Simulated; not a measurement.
Reaction (redistribution): `N=[CH][AlH2]` + `CCB(N)S` → `[CH3][AlH][CH]=N` + `CB(N)S`

Gas-phase electronic energies from the program, PBE0-D4/def2-TZVP geometries. CCSD(T)/CBS is the MP2 limit (def2-TZVPP, def2-QZVPP) plus CCSD(T) − MP2 in def2-TZVPP, frozen cores. Functionals use def2-TZVPP. Each species was taken in one conformer, which may not be the lowest.

`N=[CH][AlH2]`:

Z-matrix (Å, degrees):
```
C
Al 1 1.979
N 1 1.277 2 115.2
H 1 1.104 2 124.3 3 -179.7
H 2 1.590 1 119.4 3 178.1
H 2 1.580 1 118.7 3 -1.8
H 3 1.025 1 112.2 2 -179.7
```

`CCB(N)S`:

Cartesian coordinates in Å:
```
C -0.074 -1.042 -1.274
C 0.731 -0.389 -0.157
B -0.052 0.642 0.743
N -1.402 0.932 0.529
S 0.780 1.512 2.123
H 0.531 -1.742 -1.854
H -0.925 -1.605 -0.879
H -0.465 -0.298 -1.975
H 1.604 0.123 -0.579
H 1.151 -1.162 0.498
H -1.928 0.496 -0.208
H -1.935 1.582 1.080
H 1.984 0.950 1.953
```

`[CH3][AlH][CH]=N`:

```xyz
10

C    -0.429    0.072   -1.701
Al   -0.121   -0.947   -0.077
C     0.411    0.021    1.573
N     0.499    1.289    1.452
H     0.248   -0.245   -2.502
H    -0.281    1.140   -1.528
H    -1.446   -0.081   -2.079
H    -0.277   -2.531   -0.010
H     0.622   -0.461    2.543
H     0.774    1.744    2.329
```

`CB(N)S`:

Cartesian coordinates in Å:
```
C -0.899 -0.916 0.557
B 0.097 0.016 -0.224
N 0.692 1.124 0.384
S 0.440 -0.421 -1.966
H -1.873 -0.955 0.060
H -1.062 -0.588 1.587
H -0.529 -1.945 0.589
H 1.334 1.748 -0.072
H 0.503 1.365 1.342
H 1.297 0.573 -2.257
```

Problem. Is it downhill or uphill in electronic energy at CCSD(T)/CBS, and by how much? (Estimate.)

Solution. Computed: Downhill: ΔE = -53.8 kJ/mol.

Problem. What do these levels give: LDA (SPW92), B97M-V, ωB97M-V, CAM-B3LYP, SCS-MP2/def2-TZVPP, MP2/def2-QZVPP? (Estimate.)

Solution. The calculation gave: LDA (SPW92) -53.5, B97M-V -50.7, ωB97M-V -55.8, CAM-B3LYP -55.7, SCS-MP2/def2-TZVPP -50.9, MP2/def2-QZVPP -55.1 kJ/mol.

Largest T1 diagnostic among the species: 0.012.

From BLYP to BHLYP (50 % exact exchange), in def2-TZVPP and without D4, ΔE moves by +5.7 kJ/mol. At CCSD(T), def2-SVP lies +13.9 kJ/mol from the extrapolated value and def2-TZVPP +1.7 kJ/mol.

Wall-clock times of runs on species here (7 to 13 atoms): PBE0-D4/def2-TZVPP single point (4 runs), 1.4 to 3.4 s each; CCSD(T)/def2-SVP single point (4 runs), 0.65 to 6.5 s each; wB97M-V/def2-TZVPP single point (4 runs), 5.5 to 13 s each; MP2/def2-QZVPP single point (4 runs), 7.5 to 32 s each; CCSD(T)/def2-TZVPP single point (4 runs), 11 s to 3.8 min each; PBE0-D4/def2-TZVP vibrational analysis (4 runs), 42 s to 3.4 min each. They ran on 2 to 4 threads of Arm Neoverse V1 or Arm Neoverse V2 (where recorded). Some hosts were shared, and the program was a development build.
